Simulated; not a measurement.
Values are calculated unless marked as measured or tabulated.
Initial-state core-level shifts of neutral hassium when its valence configuration changes from [Rn] 5f14 6d6 7s2. Code: a radial shooting solver on a logarithmic mesh with Libxc functionals. Model: Dirac Kohn-Sham, PBEsol, spin-unpolarised, spherical densities, finite nucleus; open shells are shared between the two j in proportion to 2j + 1; Fermi nuclear charge, rms radius 5.97 fm (estimated from 0.836 A^(1/3) + 0.57 fm). Shifts are changes of the shell-averaged eigenvalues in eV (positive: less bound); the change of the density at the nucleus, which sets a Mossbauer isomer shift, is in e/bohr^3, on a base of 2.456e+07.

| valence | 2p | 3d | 6s | 6p | density at nucleus |
|---|---|---|---|---|---|
| 5f13 6d6 7s2 7p1 | -11.471 | -12.156 | -7.775 | -6.306 | +989 |
| 5f12 6d6 7s2 7p2 | -23.426 | -24.842 | -15.674 | -12.685 | +2049 |
| 5f11.5 6d6 7s2 7p2.5 | -29.574 | -31.370 | -19.657 | -15.894 | +2604 |
| 5f14 6d5 7s2 7p1 | -3.637 | -3.630 | -3.597 | -3.429 | +274 |
| 5f13 6d7 7s2 | -7.632 | -8.325 | -4.001 | -2.705 | +696 |
| 5f14 6d6 7s1.5 7p0.5 | -1.064 | -1.064 | -1.064 | -1.064 | -421 |
| 5f14 6d6 7p2 | -3.866 | -3.868 | -3.864 | -3.846 | -1844 |
| 5f13 6d6 7s1 7p2 | -13.372 | -14.058 | -9.669 | -8.179 | -26 |
| 5f11.5 6d7 7s1 7p2.5 | -27.444 | -29.259 | -17.704 | -14.161 | +1113 |

Timing: 10 timed runs behind this needed 0.21 to 0.23 s of wall time each (median 0.22 s), on one thread (processor not recorded).
